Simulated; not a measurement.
These are frozen-core CCSD(T)/cc-pVTZ // B3LYP-D3(BJ)/def2-TZVP values and carry that method's errors.

Input:
```yaml
crystal:
  periodic: [false, false, false]
  atoms:
    - { symbol: C, position_ang: [0.467507, 0.708666, -0.365791] }
    - { symbol: Si, position_ang: [2.069093, -0.137137, -0.01706] }
    - { symbol: Si, position_ang: [-1.01559, -0.052811, 0.046741] }
    - { symbol: H, position_ang: [0.453426, 1.616744, -0.961326] }
    - { symbol: H, position_ang: [1.449124, -1.254121, 0.830907] }
    - { symbol: H, position_ang: [-2.359049, 0.385816, -0.40808] }
    - { symbol: H, position_ang: [-1.064513, -1.267156, 0.87461] }
basis:
  gaussian: { orbitals: cc-pVTZ }
correlation:
  method: ccsd_t
```

Output:

```
WARN dft: RAYON_NUM_THREADS=2 ignored (pool sized by the plan → 2); use --threads N
Functional definition: HF
890 factors; integrals over basis functions are off by at most 1.3e-3 eV
mean field evaluation 1: about -16813.3436 eV, gradient 3.1e1 eV
mean field evaluation 2: about -16813.5272 eV, gradient 3.1e1 eV
mean field evaluation 4: about -16816.3743 eV, gradient 3.4e0 eV
mean field evaluation 8: about -16816.4486 eV, gradient 2.1e-1 eV
mean field evaluation 16: about -16816.4493 eV, gradient 2.9e-6 eV
mean field evaluation 32: about -16810.4501 eV, gradient 6.6e0 eV
mean field -16816.44925641 eV, -617.9931115742 hartree, gradient 2.9e-6 eV, S^2 0.000000; 0 other end points of the search recorded, 0 dependent functions left out; unrestricted orbitals would lower it
11 core orbitals not correlated
reference -16816.44925641 eV, -617.9931115742 hartree; 8, 8 occupied and 135, 135 virtual orbitals, 890 factors
second order -10.56089212 eV of doubles, -0.00000000 eV of singles
cycle   1  -11.17352798 eV  change   -6.1e-1 eV  update   9.4e-2
cycle   2  -11.58131465 eV  change   -4.1e-1 eV  update   3.3e-2
cycle   3  -11.65855240 eV  change   -7.7e-2 eV  update   1.6e-2
cycle   4  -11.65294912 eV  change    5.6e-3 eV  update   5.1e-3
cycle   5  -11.65353973 eV  change   -5.9e-4 eV  update   2.5e-3
cycle   6  -11.65375760 eV  change   -2.2e-4 eV  update   1.0e-3
cycle   7  -11.65380145 eV  change   -4.4e-5 eV  update   4.9e-4
cycle   8  -11.65405307 eV  change   -2.5e-4 eV  update   2.5e-4
cycle   9  -11.65405344 eV  change   -3.7e-7 eV  update   1.3e-4
cycle  10  -11.65398669 eV  change    6.7e-5 eV  update   6.9e-5
cycle  11  -11.65401159 eV  change   -2.5e-5 eV  update   3.2e-5
cycle  12  -11.65400826 eV  change    3.3e-6 eV  update   1.4e-5
perturbative correction -0.56996966 eV, -0.0209459986 hartree
Total energy: -16828.67323433 eV, -618.4423344771 hartree
```

Cost: roughly 13 core-seconds.
